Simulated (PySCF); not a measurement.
All of these have the formula C5H8OS. The calculation used TDDFT PBE0/def2-SVPD, vertical, gas phase, core orbitals frozen in the response in PySCF 2.14.0, density-fitted response routines. Geometries: GFN2-xTB; one conformer of each isolated species. Triplets are in the Tamm–Dancoff approximation.

A. `C1C(=O)CCSC1`
B. `CC1=C[S@](=O)CC1`
C. `C1=CS[C@@H](OC)C1`
D. `C=CCOC(C)=S`

Lowest singlet levels (six at most, fewer where fewer were computed) with oscillator strengths:

1. 288 nm (f 0.000); 257 nm (f 0.008); 226 nm (f 0.000); 194 nm (f 0.056); 189 nm (f 0.025); 184 nm (f 0.004); T1 3.71 eV
2. 363 nm (f 0.000); 226 nm (f 0.027); 214 nm (f 0.171); 209 nm (f 0.087); 203 nm (f 0.044); 189 nm (f 0.005); T1 3.02 eV
3. 273 nm (f 0.002); 220 nm (f 0.008); 219 nm (f 0.033); 203 nm (f 0.014); 192 nm (f 0.013); 190 nm (f 0.183); T1 4.22 eV
4. 250 nm (f 0.001); 225 nm (f 0.127); 218 nm (f 0.021); 201 nm (f 0.003); 193 nm (f 0.018); 188 nm (f 0.002); T1 3.74 eV

**Question.** Which spectrum belongs to which structure?

**Answer.** 1 = A, 2 = D, 3 = B, 4 = C.
- A: S1 at 4.31 eV, HOMO-1→LUMO (97%); S1 has the pattern of n→π* at C=O; HOMO -6.74 and LUMO -0.80 eV; point group Cs, 2 of its 6 listed states under f = 0.0005.
- B: S1 at 4.55 eV, HOMO→LUMO (98%); Löwdin shares by element: HOMO oxygen 52%, sulfur 31%, carbon 11% or more; LUMO carbon 53% or more, sulfur 17%, oxygen 5% (atoms not listed hold the other 25%); HOMO -6.58 and LUMO -0.60 eV.
- C: S1 at 4.96 eV, HOMO→LUMO+1 (91%); Löwdin shares by element: HOMO sulfur 46%, carbon 38% or more (atoms not listed hold the other 16%); LUMO carbon 69% or more, sulfur 11% (atoms not listed hold the other 20%); HOMO -6.03 and LUMO 0.29 eV.
- D: S1 at 3.42 eV, HOMO→LUMO (100%); S1 has the pattern of n→π* at C=S; HOMO -6.51 and LUMO -1.33 eV.

Cost: 4 timed runs behind this (TDDFT PBE0/def2-SVPD; inputs of 15 atoms) needed 29 to 56 s of wall time each, on one thread of Arm Neoverse N1 or Arm Neoverse V2 (where recorded). Some hosts were shared with other jobs.
